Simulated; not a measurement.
Computed with an electronic-structure code on PBE0-D4/def2-TZVP structures; ΔE is electronic, products minus reactants. CBS: MP2 limit from def2 TZ/QZ plus the TZ coupled-cluster correction, frozen cores. This one scheme is used for every species. DFT in def2-TZVPP. def2 core potentials past Kr. For In outer-core shells are correlated without core-valence functions, which leaves a few kJ/mol of doubt a bond. One conformer a species, not always the lowest.

Consider the ligand exchange at the In–C bond: `C=[CH][In]([F])[F]` + ethanol → `CC[O][In]([F])[F]` + ethylene.

`C=[CH][In]([F])[F]`:

Cartesian coordinates in Å:
```
C 0.551 -0.870 -1.123
C 0.638 0.258 -0.428
In -0.703 0.673 1.133
F -0.813 2.218 2.297
F -2.122 -0.555 1.640
H 1.244 -1.085 -1.933
H -0.202 -1.627 -0.928
H 1.408 0.988 -0.659
```

`CCO`:

```xyz
9

C     0.758   -0.135    0.490
C    -0.553    0.381   -0.061
O    -0.776   -0.006   -1.401
H     0.920    0.224    1.510
H     1.593    0.196   -0.131
H     0.769   -1.229    0.521
H    -0.556    1.474   -0.068
H    -1.386    0.061    0.581
H    -0.769   -0.966   -1.442
```

`CC[O][In]([F])[F]`:

```xyz
11

C    -1.249    0.211   -0.458
C     0.086    0.087   -1.156
O     1.010   -0.727   -0.458
In    1.351   -0.442    1.447
F     0.689    1.080    2.448
F     2.434   -1.647    2.490
H    -1.950    0.800   -1.055
H    -1.142    0.722    0.507
H    -1.690   -0.776   -0.292
H    -0.047   -0.391   -2.134
H     0.509    1.083   -1.337
```

`C=C`:

Cartesian coordinates in Å:
```
C 0.396 0.486 -0.210
C -0.396 -0.486 0.210
H 1.239 0.830 0.380
H 0.235 0.981 -1.162
H -1.239 -0.830 -0.380
H -0.235 -0.980 1.162
```

```csv
level,ΔE (kJ/mol),difference from CCSD(T)/CBS
LDA (SPW92),-7.3,10.1
B97M-V,-24.1,-6.7
PBE0-D4,-7.7,9.7
CAM-B3LYP-D4,-14.4,3.0
ωB97X-V,-14.3,3.1
PBE-QIDH,-8.5,8.9
BLYP,-16.0,1.4
MP2/def2-TZVPP,-11.1,6.3
CCSD(T)/def2-TZVPP,-12.9,4.5
CCSD/CBS(def2),-15.2,2.2
CCSD(T)/CBS,-17.4,0
```

Q: What do rigid-rotor, harmonic-oscillator terms from PBE0-D4/def2-TZVP frequencies (298.15 K, 1 bar) make of the CCSD(T)/CBS value? (Best estimate.)

A: The calculation gave: ΔZPE = -2.5 kJ/mol, ΔH = -19.1 kJ/mol, ΔS = -14 J/(mol·K), ΔG = -15.0 kJ/mol. Modes under 50 cm⁻¹ make the entropy rough.

Largest T1 diagnostic among the species: 0.017.

At CCSD(T), def2-SVP lies −9.6 kJ/mol from the extrapolated value and def2-TZVPP +4.5 kJ/mol. The D4 term adds −3.4 kJ/mol with B3LYP and −2.0 kJ/mol with PBE0; it sums over pairs of atoms, weighted by their polarisabilities, and B3LYP, whose exchange is more repulsive, gets the larger term. Leaving LDA and LC-ωPBE aside and taking each functional with its dispersion term where it has one, the values, not all of them listed here, spread over 16.6 kJ/mol, from B97M-V to HSE06-D4. LDA lies +3.5 kJ/mol from PBE without D4.

B3LYP here is the variant with VWN-RPA as its local correlation; programs differ in this.

CCSD(T)/CBS has its own doubt, a few kJ/mol and more with outer-core shells, so smaller differences from it don't rank the levels.

Wall-clock times of runs on species here (6 to 11 atoms): LC-wPBE/def2-TZVPP single point (3 runs), 0.65 to 3.1 s each; CAM-B3LYP-D4/def2-TZVPP single point (4 runs), 0.75 to 4.4 s each; B3LYP-D4/def2-TZVPP single point (4 runs), 0.85 to 6.5 s each; B97M-V/def2-TZVPP single point (4 runs), 1.6 to 13 s each; PBE0-D4/def2-TZVP relaxation (4 runs), 2.9 to 71 s each; PBE0-D4/def2-TZVP vibrational analysis (4 runs), 12 s to 3.6 min each. They ran on 2 to 4 threads of AMD EPYC 7R13 or Arm Neoverse V2 (where recorded). Some hosts were shared, so the times are rough. The program was a development build.
